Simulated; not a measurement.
C3H9AlO⁺, that is AlH2(OiPr) with one electron fewer. Charge 1, multiplicity 2. Geometry r2SCAN-D4/def2-SVP; atoms count from 1.

Cartesian coordinates in Å:
```
Al 0.987 -1.880 -1.648
H 2.409 -2.513 -1.420
H -0.203 -2.028 -2.680
O 0.560 -0.683 -0.454
C 0.140 0.267 0.429
C -1.005 -0.203 1.314
C 0.027 1.653 -0.195
H 1.037 0.350 1.137
H -1.914 -0.289 0.692
H -1.192 0.529 2.111
H -0.796 -1.182 1.769
H 0.932 1.925 -0.755
H -0.833 1.651 -0.888
H -0.150 2.404 0.586
```

**Question.** Estimate the Mulliken populations from the PBE0/def2-TZVP orbitals of the program.

**Answer.** 
```tsv
atom	charge (e)	spin (α − β)
Al1	0.45	-0.02
H2	0.03	0.06
H3	0.03	0.09
O4	-0.09	0.52
C5	0.02	0.03
C6	-0.35	0.03
C7	-0.35	0.04
H8	0.22	0.20
H9	0.17	0.02
H10	0.18	0.00
H11	0.17	0.00
H12	0.17	0.00
H13	0.17	0.02
H14	0.18	0.00
```
Mulliken values depend strongly on the basis.

**Question.** Where does the spin sit?

**Answer.** Summed by element: Al -0.02, H 0.40, O 0.52, C 0.10, of 1 unpaired in all. Largest on single atoms: O4 0.52, H8 0.20, H3 0.09.

**Question.** And the Mayer bond orders between heavy atoms (over 0.3)?

**Answer.** Al1–O4 0.97 (1.74 Å); O4–C5 1.00 (1.36 Å); C5–C6 1.01 (1.52 Å); C5–C7 1.00 (1.52 Å).
